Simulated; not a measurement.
Cl, configuration [He] 2s2 2p5 3s2 3p5 4f1 (not the ground configuration). Calculated with a radial shooting solver on a logarithmic mesh with Libxc functionals: Dirac Kohn-Sham, SOGGA, spin-unpolarised, spherical densities, point nucleus; open shells fill j = l - 1/2 first.

Normalised radial functions P(r) = r R(r) (large component), r in bohr:

r           2s1/2   4f5/2
0.004027   0.1500  0.0000
0.005502   0.1993  0.0000
0.007516   0.2622  0.0000
0.01027    0.3404  0.0000
0.01403    0.4338  0.0000
0.01916    0.5384  0.0000
0.02618    0.6435  0.0000
0.03577    0.7273  0.0000
0.04887    0.7533  0.0000
0.06676    0.6710  0.0000
0.09048    0.4345  0.0000
0.1236     0.0016  0.0000
0.1689    -0.5851  0.0000
0.2307    -1.1797  0.0000
0.3152    -1.5499  0.0000
0.4306    -1.5082  0.0000
0.5882    -1.0848  0.0001
0.8036    -0.5501  0.0003
1.098     -0.1822  0.0006
1.5       -0.0348  0.0014
2.049     -0.0032  0.0033
2.799     -0.0001  0.0075
3.824     0.0000  0.0169
5.224     0.0000  0.0371
7.137     0.0000  0.0810
9.751     0.0000  0.1589
13.32      0.0000  0.2399
18.2       0.0000  0.2789
24.86      0.0000  0.1607
33.96      0.0000  0.0400
46.4       0.0000  0.0043

2s1/2: eigenvalue -285.93 eV, 1 radial node at r = 0.124 bohr, <r> = 0.436 bohr, 90 % of the charge inside 0.679 bohr. 4f5/2: eigenvalue -0.417 eV, 0 radial nodes, <r> = 17.8 bohr, 90 % of the charge inside 24.4 bohr.

Empty levels of this run are not shown, since the potential may be unsettled where no density lies.

The calculation behind this took 0.2 s (wall time) on one thread (processor not recorded).
